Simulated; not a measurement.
The numbers below are computed, except where a source is named.
The mean radii <r> (bohr) of the occupied orbitals of an atom or ion are listed with their occupations. Level of theory: scalar-relativistic Kohn-Sham, LDA (Slater exchange, VWN5 correlation), spin-polarised, spherical densities, finite nucleus; Fermi nuclear charge, rms radius of each element as measured or else 0.836 A^(1/3) + 0.57 fm (a radial shooting solver on a logarithmic mesh with Libxc functionals).

orbital  occ.      <r>
1s down     1  0.01125
1s up       1  0.01125
2s up       1  0.04715
2s down     1  0.04715
2p up       3  0.04577
2p down     3  0.04577
3s up       1   0.1222
3s down     1   0.1222
3p up       3   0.1295
3p down     3   0.1295
3d up       5   0.1187
3d down     5   0.1187
4s up       1   0.2617
4s down     1   0.2617
4p up       3   0.2878
4p down     3   0.2878
4d up       5   0.2971
4d down     5   0.2971
4f up       7   0.2851
4f down     7   0.2851
5s up       1   0.5249
5s down     1   0.5249
5p up       3   0.5995
5p down     3   0.5995
5d up       5   0.6881
5d down     5   0.6879
6s up       1    1.142
6s down     1    1.140
6p up       3    1.464
6p down     3    1.457
5f up       7   0.9450
5f down     7   0.9404
7s up       1    3.233
7s down     1    3.315
6d up       2    2.768

Name the element and its charge. Open shells, if any, are filled with parallel spins first.

Answer. Z = 104, rutherfordium, charge 0: Rf in [Rn] 5f14 6d2 7s2. The 1s radius gives Z: for a bare nucleus <r> = (2 gamma + 1)/(2Z) with gamma = sqrt(1 - (Z/c)^2), 0.01107 bohr for Z = 104, and screening makes it slightly larger (0.01125 here). The occupations add up to 104, and the charge is Z minus that.

Time and hardware: the calculation behind this took 2.2 s of wall time on one thread (processor not recorded).
